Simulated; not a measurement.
Mulliken charges of `CC1[SiH2]S1` from PBE/def2-TZVPP (PBE0-D4/def2-TZVP geometry).

| atom | x (Å) | y (Å) | z (Å) | charge (e) |
| --- | --- | --- | --- | --- |
| C1 | -0.831 | 0.810 | -0.741 | -0.228 |
| C2 | -0.432 | -0.390 | 0.076 | -0.065 |
| Si3 | 1.222 | -0.564 | 0.874 | 0.255 |
| S4 | 0.632 | -1.659 | -0.801 | -0.226 |
| H5 | 0.036 | 1.280 | -1.210 | 0.085 |
| H6 | -1.320 | 1.554 | -0.104 | 0.083 |
| H7 | -1.531 | 0.535 | -1.535 | 0.090 |
| H8 | -1.263 | -0.883 | 0.577 | 0.107 |
| H9 | 1.362 | -1.260 | 2.173 | -0.051 |
| H10 | 2.207 | 0.526 | 0.694 | -0.050 |

**Question.** By hand: the dipole of these point charges (1 e Å = 4.8032 D).

**Answer.** Σ q r = (-0.173, 0.301, 0.234) e Å, of length 0.419 e Å = 2.01 D.

**Question.** How does the dipole of the full density compare? (Estimate.)

**Answer.** The program gave: (-0.099, 0.265, 0.227) e Å, 1.74 D; the point charges give 1.16 times that, at 9° from its direction.

Point charges leave out the atoms' own dipoles, such as those of lone pairs, and Mulliken's split depends on the basis, so the two needn't agree.

Wall-clock times of runs on this molecule (10 atoms): PBE0-D4/def2-TZVPP single point, 4.4 s; PBE0-D4/def2-TZVP relaxation, 35 s; PBE0-D4/def2-TZVP vibrational analysis, 3.2 min. They ran on 2 threads of Arm Neoverse V1. The hosts were shared, and the program was a development build.
